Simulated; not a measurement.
Consider the substitution at a C–In bond: `OC[CH2][InH2]` + `O[SiH3]` → `OCCO[SiH3]` + `[InH3]`.

Calculated with an electronic-structure code (gas phase, PBE0-D4/def2-TZVP geometries, no zero-point term in ΔE). CBS: MP2 limit from def2 TZ/QZ plus the TZ coupled-cluster correction, frozen cores. Functionals use def2-TZVPP. def2 core potentials past Kr. For In outer-core shells are correlated without core-valence functions, which leaves a few kJ/mol of doubt a bond. Each species was taken in one conformer, which may not be the lowest. Close contacts that the SMILES don't draw, and that count in the energies: In···O 2.48 Å in `OC[CH2][InH2]`.

Task: Is it downhill or uphill in electronic energy at CCSD(T)/CBS, and by how much? (Estimate.)

Result: the program gave: Uphill: ΔE = +20.5 kcal/mol.

Task: What do these levels give: r2SCAN-D4, B2PLYP, SCS-MP2/def2-TZVPP, CCSD(T)/def2-TZVPP, HF/CBS(def2), CCSD/CBS(def2)? (Estimate.)

Result: the program gave: r2SCAN-D4 17.2, B2PLYP 17.0, SCS-MP2/def2-TZVPP 18.8, CCSD(T)/def2-TZVPP 18.3, HF/CBS(def2) 10.5, CCSD/CBS(def2) 19.6 kcal/mol.

Largest T1 diagnostic among the species: 0.014.

In def2-TZVPP, CCSD(T) changes the Hartree–Fock value by +7.6 kcal/mol (the triples alone add +1.0 kcal/mol) and MP2 changes it by +10.6 kcal/mol.

Wall times of runs on species here (4 to 13 atoms): PBE0-D4/def2-TZVPP single point (4 runs), 1 to 3.4 s each; CCSD(T)/def2-TZVPP single point (4 runs), 3.8 s to 4.6 min each. They ran on 2 to 4 threads of Arm Neoverse V1 or Arm Neoverse V2 (where recorded). Some hosts were shared with other jobs. The program was a development build.
